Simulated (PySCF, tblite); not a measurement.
Isomers of C8H13OP, one GFN2-xTB conformer each. Single-point energies are computed at PBE0/pcSseg-1 (PySCF, gas phase, no added dispersion term), electronic only.

| SMILES | GFN2-xTB relative energy (kcal/mol) |
| --- | --- |
| C=CCP1CCC(=O)CC1 | 15.6 |
| CC(C)(C)Pc1ccoc1 | 0.0 |
| C#C[P@](=O)(C=C)CC(C)C | 24.6 |

Conformers: `[CH2:1]=[CH:2][CH2:3][P:4]1[CH2:5][CH2:6][C:7](=[O:8])[CH2:9][CH2:10]1` with C1–C2–C3–P4 113°, C2–C3–P4–C5 -77°, C3–P4–C5–C6 -159°, P4–C5–C6–C7 64°, C5–C6–C7–O8 118°, C6–C7–C9–C10 61°; `[CH3:1][C:2]([CH3:3])([CH3:4])[PH:5][c:6]1[cH:7][cH:8][o:9][cH:10]1` with C2–P5–C6–C7 -88°; `[CH:1]#[C:2][P@:3](=[O:4])([CH:5]=[CH2:6])[CH2:7][CH:8]([CH3:9])[CH3:10]` with C2–P3–C5–C6 127°, C2–P3–C7–C8 -90°, P3–C7–C8–C9 -172°.

Task: What does PBE0/pcSseg-1 give for the same structures?

Result: 
```csv
SMILES,PBE0/pcSseg-1 E (Eh),PBE0/pcSseg-1 (kcal/mol),GFN2-xTB (kcal/mol),point group
C=CCP1CCC(=O)CC1,-728.58527,0.0,15.6,C1
CC(C)(C)Pc1ccoc1,-728.57976,3.5,0.0,C1
C#C[P@](=O)(C=C)CC(C)C,-728.52948,35.0,24.6,C1
```

GFN2-xTB puts CC(C)(C)Pc1ccoc1 lowest instead; measured from each level's own lowest isomer, the values differ by up to 15.6 kcal/mol (C=CCP1CCC(=O)CC1: 15.6 against 0.0). As drawn, the lowest has a C=O bond, which the highest lacks; the highest has a C≡C bond and a P=O bond, which the lowest lacks.

Task: Which frontier levels, dipoles and rotational constants go with these structures?

Result: 
| SMILES | HOMO (eV, PBE0/pcSseg-1) | LUMO (eV) | dipole (D) | A, B, C (MHz) |
| --- | --- | --- | --- | --- |
| C=CCP1CCC(=O)CC1 | -6.96 | -0.49 | 2.32 | 2440, 643.4, 570.5 |
| CC(C)(C)Pc1ccoc1 | -6.46 | 0.03 | 1.20 | 2366, 686.4, 676.3 |
| C#C[P@](=O)(C=C)CC(C)C | -7.81 | -0.78 | 3.54 | 1584, 816.1, 647.6 |

Task: What happens when harmonic zero-point energies from GFN2-xTB frequencies are added?

Result: 
```json
{"SMILES": "C=CCP1CCC(=O)CC1", "ZPE (kcal/mol)": "118.8", "electronic (kcal/mol)": "0.0", "with ZPE (kcal/mol)": "0.0"}
{"SMILES": "CC(C)(C)Pc1ccoc1", "ZPE (kcal/mol)": "118.2", "electronic (kcal/mol)": "3.5", "with ZPE (kcal/mol)": "2.9"}
{"SMILES": "C#C[P@](=O)(C=C)CC(C)C", "ZPE (kcal/mol)": "116.7", "electronic (kcal/mol)": "35.0", "with ZPE (kcal/mol)": "32.9"}
```

The zero-point energies span 2.1 kcal/mol. The order is unchanged.

Task: As an exercise, what shares would exp(−E/RT) give at 1000 K from these electronic energies alone (no entropy, no degeneracies)?

Result: RT = 1.987 kcal/mol: C=CCP1CCC(=O)CC1 85.1 %, CC(C)(C)Pc1ccoc1 14.9 %, C#C[P@](=O)(C=C)CC(C)C under 0.1 %.

Wall time of the runs with 23 atoms in the input, where recorded: PBE0/pcSseg-1 NMR shielding in PySCF (3 runs), 1.7 to 3.4 min each. They ran on one thread of Arm Neoverse N1 (where recorded). Some hosts were shared with other jobs, which can slow a run.
